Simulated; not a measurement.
Values are calculated unless marked as measured or tabulated.
Species: Mc. Configuration: [Rn] 5f14 6d10 7s2 7p3 (a chosen configuration; the ground configuration is not known).

Level of theory: Dirac Kohn-Sham, exchange-only B88, spin-unpolarised, spherical densities, point nucleus; open shells fill j = l - 1/2 first (a radial shooting solver on a logarithmic mesh with Libxc functionals).

Energy parts (eV):
| part | energy |
|---|---|
| total | -1393739.72 |
| kinetic | 2131917.31 |
| electron-nucleus | -3995227.00 |
| Hartree | 489812.40 |
| exchange | -20242.43 |

Orbitals (lengths in bohr, moments of r in powers of bohr):
orbital  occ.  eigenvalue (eV)       <r>
1s1/2       2        -208213.9  0.009182
2s1/2       2        -42918.36   0.03775
2p1/2       2        -41556.04   0.02917
2p3/2       4        -28793.65   0.04325
3s1/2       2        -11560.81    0.1009
3p1/2       2        -10969.34   0.09337
3p3/2       4        -7864.652    0.1185
3d3/2       4        -7067.001    0.1008
3d5/2       6        -6561.557    0.1075
4s1/2       2        -3347.841    0.2169
4p1/2       2        -3070.965    0.2129
4p3/2       4        -2178.306    0.2584
4d3/2       4        -1787.951    0.2495
4d5/2       6        -1649.936    0.2612
4f5/2       6        -1138.701    0.2402
4f7/2       8        -1097.739    0.2456
5s1/2       2        -893.8692    0.4275
5p1/2       2        -771.5635    0.4346
5p3/2       4        -510.8581    0.5225
5d3/2       4        -344.5723    0.5491
5d5/2       6        -308.8454    0.5743
6s1/2       2        -174.0978    0.8593
6p1/2       2        -129.0910    0.9134
5f5/2       6        -110.9875    0.6507
5f7/2       8        -103.0650    0.6660
6p3/2       4         -71.0303     1.138
6d3/2       4         -21.3525     1.429
6d5/2       6         -16.4935     1.537
7s1/2       2         -16.1702     2.078
7p1/2       2          -6.5792     2.590
7p3/2       1          -1.9852     4.043

The highest occupied level is 7p3/2 at -1.985 eV. Summed over all electrons, <r^2> = 94.80 bohr^2, which gives a Langevin (diamagnetic) susceptibility term of -75.1 x 10^-6 cm^3/mol.

Run on one thread of a shared host, so times are rough (Intel(R) Xeon(R) Platinum 8259CL CPU @ 2.50GHz): 0.44 s of CPU time, 0.44 s wall, 15 iterations on 2728 mesh points.
